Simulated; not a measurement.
Gas-phase reaction in SMILES: [CH-]1CC12CC2 -> [CH-]=C/C=C\C
Structures are relaxed separately at B3LYP-D3(BJ)/def2-TZVP, one conformer each, not searched for the lowest. Unstable Hartree-Fock reference: [CH-]=C/C=C\C.

Property: isomerisation energy (0 K, with B3LYP-D3(BJ) harmonic zero-point energies), in eV. Valence correlation only, unless marked. Spin-orbit coupling is left out. No relativistic terms. Anions need diffuse functions: aug- sets have them; def2-D sets add few; the other sets have none. 

```
level                               program  isomerisation energy (eV)
---------------------------  --------------  -------------------------
SVWN5/def2-TZVPD                    unnamed                      -0.81
PBE/def2-TZVPD                      unnamed                 (withheld)
BLYP/def2-TZVPD                     unnamed                      -1.54
r2SCAN/def2-TZVPD                   unnamed                      -1.16
B3LYP/def2-TZVPD                    unnamed                      -1.44
PBE0-D4/def2-TZVP           unnamed + dftd4                      -1.00
r2SCANh-D4/def2-TZVPD       unnamed + dftd4                      -1.12
r2SCANh/def2-TZVPD                  unnamed                      -1.12
HSE06/def2-TZVPD                    unnamed                      -1.01
CAM-B3LYP-D3(BJ)/def2-TZVPD  unnamed + dftd3                      -1.30
LC-wPBE/def2-TZVPD                  unnamed                 (withheld)
B2GP-PLYP-D4/def2-TZVPD     unnamed + dftd4                 (withheld)
B2PLYP/def2-TZVPD                   unnamed                 (withheld)
SCS-MP2/cc-pVDZ                     unnamed                 (withheld)
CCSD/STO-3G                         unnamed                      -0.88
CCSD/aug-cc-pVDZ                    unnamed                      -1.33
CCSD/cc-pVDZ                        unnamed                      -1.25
```

Q: Complete the blanks.

A: 
- PBE/def2-TZVPD, isomerisation energy (eV): -1.08
- LC-wPBE/def2-TZVPD, isomerisation energy (eV): -0.73
- B2GP-PLYP-D4/def2-TZVPD, isomerisation energy (eV): -1.31
- B2PLYP/def2-TZVPD, isomerisation energy (eV): -1.36
- SCS-MP2/cc-pVDZ, isomerisation energy (eV): -1.17
